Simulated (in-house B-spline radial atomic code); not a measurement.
The outermost shell (largest non-relativistic mean radius) with and without relativity; Dirac values are averaged over j. Computed with a radial B-spline atomic code at the basis-set limit: non-relativistic Hartree-Fock and Dirac-Hartree-Fock, averages of the configuration (point nuclei without relativity, finite nuclei with it).

For ions that NIST doesn't list, the configuration is carried over from the isoelectronic series.

```json
{"ion": "Al2+", "configuration": "[Ne] 3s1", "outermost shell": "3s", "radius non-relativistic (bohr)": "2.2362", "radius Dirac (bohr)": "2.2321", "radius change (%)": "-0.18522", "level non-relativistic (eV)": "-28.056", "level Dirac (eV)": "-28.107", "spin-orbit splitting (eV)": "-"}
{"ion": "Cl2+", "configuration": "[Ne] 3s2 3p3", "outermost shell": "3p", "radius non-relativistic (bohr)": "1.6115", "radius Dirac (bohr)": "1.6105", "radius change (%)": "-0.05877", "level non-relativistic (eV)": "-37.906", "level Dirac (eV)": "-37.9", "spin-orbit splitting (eV)": "0.16353"}
{"ion": "Zn2+", "configuration": "[Ar] 3d10", "outermost shell": "3d", "radius non-relativistic (bohr)": "0.85906", "radius Dirac (bohr)": "0.86298", "radius change (%)": "0.45624", "level non-relativistic (eV)": "-41.740", "level Dirac (eV)": "-41.398", "spin-orbit splitting (eV)": "0.43339"}
{"ion": "Ru2+", "configuration": "[Kr] 4d6", "outermost shell": "?", "radius non-relativistic (bohr)": "?", "radius Dirac (bohr)": "?", "radius change (%)": "?", "level non-relativistic (eV)": "?", "level Dirac (eV)": "?", "spin-orbit splitting (eV)": "?"}
{"ion": "Fr2+", "configuration": "[Xe] 4f14 5d10 6s2 6p5", "outermost shell": "6p", "radius non-relativistic (bohr)": "2.2234", "radius Dirac (bohr)": "2.1466", "radius change (%)": "-3.4554", "level non-relativistic (eV)": "-30.891", "level Dirac (eV)": "-31.722", "spin-orbit splitting (eV)": "5.5314"}
{"ion": "Ra2+", "configuration": "[Xe] 4f14 5d10 6s2 6p6", "outermost shell": "?", "radius non-relativistic (bohr)": "?", "radius Dirac (bohr)": "?", "radius change (%)": "?", "level non-relativistic (eV)": "?", "level Dirac (eV)": "?", "spin-orbit splitting (eV)": "?"}
{"ion": "Pa2+", "configuration": "[Rn] 5f2 6d1", "outermost shell": "6d", "radius non-relativistic (bohr)": "2.7277", "radius Dirac (bohr)": "2.8606", "radius change (%)": "4.8732", "level non-relativistic (eV)": "-18.297", "level Dirac (eV)": "-17.121", "spin-orbit splitting (eV)": "0.37607"}
{"ion": "Hs2+", "configuration": "[Rn] 5f14 6d5 7s1", "outermost shell": "?", "radius non-relativistic (bohr)": "?", "radius Dirac (bohr)": "?", "radius change (%)": "?", "level non-relativistic (eV)": "?", "level Dirac (eV)": "?", "spin-orbit splitting (eV)": "?"}
{"ion": "Mt2+", "configuration": "[Rn] 5f14 6d5 7s2", "outermost shell": "7s", "radius non-relativistic (bohr)": "3.0358", "radius Dirac (bohr)": "2.4432", "radius change (%)": "-19.52", "level non-relativistic (eV)": "-21.685", "level Dirac (eV)": "-28.263", "spin-orbit splitting (eV)": "-"}
{"ion": "Og2+", "configuration": "[Rn] 5f14 6d10 7s2 7p4", "outermost shell": "7p", "radius non-relativistic (bohr)": "2.5942", "radius Dirac (bohr)": "2.407", "radius change (%)": "-7.2168", "level non-relativistic (eV)": "-26.249", "level Dirac (eV)": "-28.607", "spin-orbit splitting (eV)": "12.707"}
```

Question: Fill in the row of Ru2+.

Answer: outermost shell: 4d; radius non-relativistic (bohr): 1.4997; radius Dirac (bohr): 1.5136; radius change (%): 0.92705; level non-relativistic (eV): -30.681; level Dirac (eV): -30.216; spin-orbit splitting (eV): 0.37471.

Question: Fill in the row of Ra2+.

Answer: outermost shell: 6p; radius non-relativistic (bohr): 2.1315; radius Dirac (bohr): 2.0576; radius change (%): -3.469; level non-relativistic (eV): -32.964; level Dirac (eV): -33.892; spin-orbit splitting (eV): 6.4354.

Question: Fill in the row of Hs2+.

Answer: outermost shell: 7s; radius non-relativistic (bohr): 3.2016; radius Dirac (bohr): 2.5556; radius change (%): -20.175; level non-relativistic (eV): -20.279; level Dirac (eV): -26.69.

Time and hardware: 20 timed runs behind this took 0.03 to 2.6 s of wall time each (median 0.49 s), on one thread (processor not recorded).
